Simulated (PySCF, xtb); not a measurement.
Al(Cl)2(OH)(MeCN) (C2H4AlCl2NO), SMILES CC#N.[OH][Al]([Cl])[Cl] (of its parts, which are bonded in the computed structure), neutral, multiplicity 1.

GFN2-xTB (xtb) at its own geometry gives an orbital gap of 3.18 eV and a dipole moment of 8.26 D.

Coordinates come from a PBE-D3(BJ)/def2-SVP optimisation. Other conformers were not sampled.

**Question.** What does PBE/def2-TZVP (PySCF) give? (Estimate from the structure and the level; the computed values follow.)

**Answer.** gap 3.88 eV (levels -6.34 and -2.46 eV), dipole 8.24 D.
